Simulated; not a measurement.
Values are calculated unless marked as measured or tabulated.
Species: Pa5+. Configuration: [Rn].

Code: a radial shooting solver on a logarithmic mesh with Libxc functionals. Model: scalar-relativistic Kohn-Sham, LDA (Slater exchange, Perdew-Wang correlation), spin-polarised, spherical densities, finite nucleus; Fermi nuclear charge, rms radius 5.6995 fm.

Energy parts (hartree):
part                       energy
total                 -27172.8079
kinetic                31765.7199
electron-nucleus      -68457.0580
Hartree                 9965.5730
exchange-correlation    -447.0429

Orbitals (lengths in bohr, moments of r in powers of bohr; <r^-3> diverges for s and p1/2; r(max) is where P^2 peaks; r(90%) holds 90 % of the orbital's charge):
orbital  occ.  eigenvalue (hartree)       <r^4>  r(90%)  <r^-3>    r(max)
1s          2             -4147.537   2.082e-07  0.0257       -  0.008298
2s          2             -774.0700  0.00002866  0.0910       -   0.04917
2p          6             -646.5514  0.00002576  0.0885   45310   0.04185
3s          2             -196.2446    0.001012   0.221       -    0.1391
3p          6             -160.7258    0.001195   0.231   10940    0.1415
3d         10             -129.2216   0.0009215   0.217    1229    0.1155
4s          2             -51.13571     0.02062   0.467       -    0.3098
4p          6             -39.51656     0.02848   0.507    2861    0.3305
4d         10             -27.60389     0.03597   0.539   292.1    0.3338
4f         14             -14.90564     0.04243   0.562   64.82    0.2903
5s          2             -12.86440      0.3759   0.961       -    0.6456
5p          6              -9.27244      0.6154    1.09   674.0    0.7168
5d         10              -5.43248       1.250    1.30   56.14    0.8125
6s          2              -3.53399       7.626    2.04       -     1.356
6p          6              -2.58131       14.97    2.42   132.6     1.585

The highest occupied level is 6p at -70.241 eV. The density falls to 0.001 e/bohr^3 at r = 3.33 bohr.

Cost: the calculation behind this took 0.37 s of wall time on one thread (processor not recorded).
